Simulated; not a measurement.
Values are calculated unless marked as measured or tabulated.
All-electron atom: Md0.625+ in [Hg] 5f13 6p5.375 7s2 (fractional occupations, a model configuration).

Code: a radial shooting solver on a logarithmic mesh with Libxc functionals. Model: Dirac Kohn-Sham, BLYP, spin-unpolarised, spherical densities, point nucleus; open shells are shared between the two j in proportion to 2j + 1.

Energy parts (eV):
part                       energy
total                  -975769.08
kinetic                1275933.81
electron-nucleus      -2594263.95
Hartree                 358182.67
exchange-correlation    -15621.61

Orbitals (lengths in bohr, moments of r in powers of bohr):
orbital,occ.,eigenvalue (eV),<r>,<r^4>
1s1/2,2,-146260.3,0.01177,1.160e-07
2s1/2,2,-28338.80,0.04852,0.00001496
2p1/2,2,-27386.28,0.03875,8.310e-06
2p3/2,4,-21214.66,0.05031,0.00001881
3s1/2,2,-7360.105,0.1271,0.0005326
3p1/2,2,-6931.052,0.1188,0.0004444
3p3/2,4,-5474.213,0.1394,0.0008032
3d3/2,4,-4828.566,0.1196,0.0004956
3d5/2,6,-4551.549,0.1255,0.0005824
4s1/2,2,-1975.083,0.2741,0.01034
4p1/2,2,-1777.390,0.2712,0.01030
4p3/2,4,-1380.124,0.3104,0.01737
4d3/2,4,-1076.606,0.3037,0.01726
4d5/2,6,-1006.680,0.3149,0.01978
4f5/2,6,-606.6248,0.2971,0.01817
4f7/2,8,-587.0853,0.3024,0.01937
5s1/2,2,-459.4397,0.5558,0.1669
5p1/2,2,-377.7396,0.5723,0.1925
5p3/2,4,-273.8867,0.6547,0.3301
5d3/2,4,-156.5627,0.7142,0.5046
5d5/2,6,-141.3147,0.7423,0.5908
5f5/2,5.57143,-13.0240,1.056,4.321
5f7/2,7.42857,-10.8589,1.099,5.410
6s1/2,2,-68.3075,1.227,4.105
6p1/2,1.79167,-44.0134,1.367,6.700
6p3/2,3.58333,-28.1528,1.654,14.81
7s1/2,2,-8.3023,3.428,269.3

The highest occupied level is 7s1/2 at -8.302 eV. Summed over all electrons, <r^2> = 76.72 bohr^2, which gives a Langevin (diamagnetic) susceptibility term of -60.8 x 10^-6 cm^3/mol. The density falls to 0.001 e/bohr^3 at r = 4.76 bohr.

Time and hardware: the calculation behind this needed 0.29 s on one thread (processor not recorded).
